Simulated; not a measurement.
All-electron atom: Cs6+ in [Kr] 4d(3/2: 3, 5/2: 6) 5s2 5p(1/2: 2, 3/2: 0) (not the ground configuration).

Calculated with a radial shooting solver on a logarithmic mesh with Libxc functionals: Dirac Kohn-Sham, relativistic LDA (MacDonald-Vosko exchange, VWN5 correlation), spin-unpolarised, spherical densities, finite nucleus; Fermi nuclear charge, rms radius 4.8041 fm.

Energy parts (eV):
| part | energy |
|---|---|
| total | -211191.15 |
| kinetic | 224240.61 |
| electron-nucleus | -509385.69 |
| Hartree | 78627.87 |
| exchange-correlation | -4673.94 |

Orbitals (lengths in bohr, moments of r in powers of bohr; r(90%) holds 90 % of the orbital's charge):
orbital  occ.  eigenvalue (eV)      <r>  r(90%)      <r^2>
1s1/2       2        -35640.90  0.02621  0.0472  0.0009321
2s1/2       2        -5670.022   0.1120   0.174    0.01486
2p1/2       2        -5346.687  0.09425   0.155    0.01094
2p3/2       4        -4997.894   0.1001   0.163    0.01221
3s1/2       2        -1246.545   0.2996   0.440     0.1027
3p1/2       2        -1110.207   0.2893   0.435    0.09724
3p3/2       4        -1043.262   0.3010   0.451     0.1051
3d3/2       4        -801.6637   0.2715   0.426    0.08716
3d5/2       6        -787.3658   0.2752   0.431    0.08940
4s1/2       2        -300.9380   0.6910   0.994     0.5390
4p1/2       2        -251.4903   0.7142    1.04     0.5801
4p3/2       4        -237.3829   0.7407    1.08     0.6237
4d3/2       3        -156.0435   0.8087    1.22     0.7576
4d5/2       6        -153.6198   0.8180    1.23     0.7749
5s1/2       2         -94.7814    1.547    2.19      2.669
5p1/2       2         -79.8373    1.676    2.38      3.137
5p3/2       0         -77.1054    1.727    2.45      3.330

The highest occupied level is 5p1/2 at -79.837 eV. The density falls to 0.001 e/bohr^3 at r = 3.08 bohr. Summed over all electrons, <r^2> = 25.07 bohr^2, which gives a Langevin (diamagnetic) susceptibility term of -19.9 x 10^-6 cm^3/mol. The electron density at the nucleus is 2.928e+05 e/bohr^3.

Run time: the run behind this took 0.17 s (wall time) on one thread (processor not recorded).
